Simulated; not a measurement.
Ti2+, 20 electrons, occupied as [Ne] 3p6 3d2 4p2 (not the ground configuration).

Method: scalar-relativistic Kohn-Sham, r2SCAN, spin-polarised, spherical densities, finite nucleus; open shells are filled with parallel spins first; meta-GGA in the generalised Kohn-Sham scheme; Fermi nuclear charge, rms radius 3.5921 fm; computed with a radial shooting solver on a logarithmic mesh with Libxc functionals.

Energy parts (hartree):
| part | energy |
|---|---|
| total | -847.57297 |
| kinetic | 854.74735 |
| electron-nucleus | -1991.26346 |
| Hartree | 329.60161 |
| exchange-correlation | -40.65847 |

Orbitals (lengths in bohr, moments of r in powers of bohr; <r^-3> diverges for s and p1/2):
orbital,occ.,eigenvalue (hartree),<r^-3>
1s up,1,-181.2395,-
1s down,1,-181.2345,-
2s up,1,-21.48874,-
2s down,1,-21.44519,-
2p up,3,-17.99751,265.5
2p down,3,-17.95958,266.2
3p up,3,-2.72996,33.98
3p down,3,-2.60234,33.24
3d up,2,-1.31547,3.014
3d down,0,-1.17663,3.018
4p up,2,-0.65910,4.489

The highest occupied level is 4p up at -17.935 eV. The configuration is held as typed, so some empty levels lie below it. Summed over all electrons, <r^2> = 30.99 bohr^2, which gives a Langevin (diamagnetic) susceptibility term of -24.5 x 10^-6 cm^3/mol. The density falls to 0.001 e/bohr^3 at r = 4.38 bohr.

The run behind this took 0.09 s of wall time on one thread (processor not recorded).
